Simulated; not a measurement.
Reactions of Cl$_{3}$GeH, SMILES `[Cl][GeH]([Cl])[Cl]`.

Isolated molecules relaxed with PBE0-D4/def2-TZVP; ΔE leaves out vibrations. CCSD(T)/CBS is the MP2 limit (def2-TZVPP, def2-QZVPP) plus CCSD(T) − MP2 in def2-TZVPP, frozen cores. This one scheme is used for every species. Double bonds are as drawn, so ΔE can hold a change between cis and trans. Functionals use def2-TZVPP. def2 core potentials past Kr. For Br, Ga, Ge, In, Se outer-core shells are correlated without core-valence functions, which leaves a few kJ/mol of doubt a bond. Scalar relativity is left out up to krypton. Each species was taken in one conformer, which may not be the lowest.

```json
{"reaction": "`[Cl][GeH]([Cl])[Cl]` + `CC1C=C1F` → `[CH3][GeH]([Cl])[Cl]` + `FC1=CC1Cl`", "ωB97X-V (eV)": "0.76", "CCSD(T)/CBS(def2) (eV)": "0.75"}
{"reaction": "`[Cl][GeH]([Cl])[Cl]` + `FB(Cl)Br` → `[Cl][Ge]([Cl])([Cl])[Cl]` + `FBBr`", "ωB97X-V (eV)": "0.14", "CCSD(T)/CBS(def2) (eV)": "0.14"}
{"reaction": "`[Cl][GeH]([Cl])[Cl]` + `F[SiH](F)[GeH3]` → `[Cl][GeH]([Cl])[GeH3]` + `F[SiH](F)Cl`", "ωB97X-V (eV)": "-0.66", "CCSD(T)/CBS(def2) (eV)": "-0.72"}
{"reaction": "`[Cl][GeH]([Cl])[Cl]` + `[SH][Ge][SH]` → `[SH][GeH]([Cl])[Cl]` + `[SH][Ge][Cl]`", "ωB97X-V (eV)": "0.00", "CCSD(T)/CBS(def2) (eV)": "0.01"}
{"reaction": "`[Cl][GeH]([Cl])[Cl]` + `N#[C][Ga]([Cl])[Cl]` → `N#[C][Ge]([Cl])([Cl])[Cl]` + `[Cl][GaH][Cl]`", "ωB97X-V (eV)": "0.29", "CCSD(T)/CBS(def2) (eV)": "0.30"}
{"reaction": "`[Cl][GeH]([Cl])[Cl]` + `[OH][Al]([OH])[SeH]` → `[Cl][GeH]([Cl])[SeH]` + `[OH][Al]([OH])[Cl]`", "ωB97X-V (eV)": "-0.37", "CCSD(T)/CBS(def2) (eV)": "-0.38"}
{"reaction": "`[Cl][GeH]([Cl])[Cl]` + `[SiH3]/N=[CH]\\[GeH3]` → `[Cl][GeH]([Cl])[GeH3]` + `[SiH3]/N=C/Cl`", "ωB97X-V (eV)": "0.32", "CCSD(T)/CBS(def2) (eV)": "0.34"}
{"reaction": "`[Cl][GeH]([Cl])[Cl]` + `OBS` → `[Cl][GeH2][Cl]` + `OB(S)Cl`", "ωB97X-V (eV)": "-0.15", "CCSD(T)/CBS(def2) (eV)": "-0.15"}
{"reaction": "`[Cl][GeH]([Cl])[Cl]` + `[OH][InH][Br]` → `[Cl][GeH]([Cl])[Br]` + `[OH][InH][Cl]`", "ωB97X-V (eV)": "0.04", "CCSD(T)/CBS(def2) (eV)": "0.05"}
{"reaction": "`[Cl][GeH]([Cl])[Cl]` + `O[Si]F` → `[OH][GeH]([Cl])[Cl]` + `F[Si]Cl`", "ωB97X-V (eV)": "0.48", "CCSD(T)/CBS(def2) (eV)": "0.47"}
```

Largest T1 diagnostic: 0.015, for `[OH][InH][Cl]`.

Wall times of runs on species here (3 to 11 atoms): PBE0-D4/def2-TZVPP single point (30 runs), 0.85 to 7 s each on 2 to 4 threads; CCSD(T)/def2-QZVPP single point (6 runs), 2.8 to 16 s each on one NVIDIA H100 GPU, with 2 threads; PBE0-D4/def2-TZVP relaxation (30 runs), 5.5 to 50 s each on 2 to 4 threads, plus one NVIDIA H100 GPU for one of the runs; PBE0-D4/def2-TZVP vibrational analysis (29 runs), 9.5 s to 3 min each on 2 to 4 threads, plus one NVIDIA H100 GPU for one of the runs. They ran on various AMD EPYC, Arm Neoverse and Intel Xeon processors (where recorded). Some hosts and some GPUs were shared, and the program was a development build.
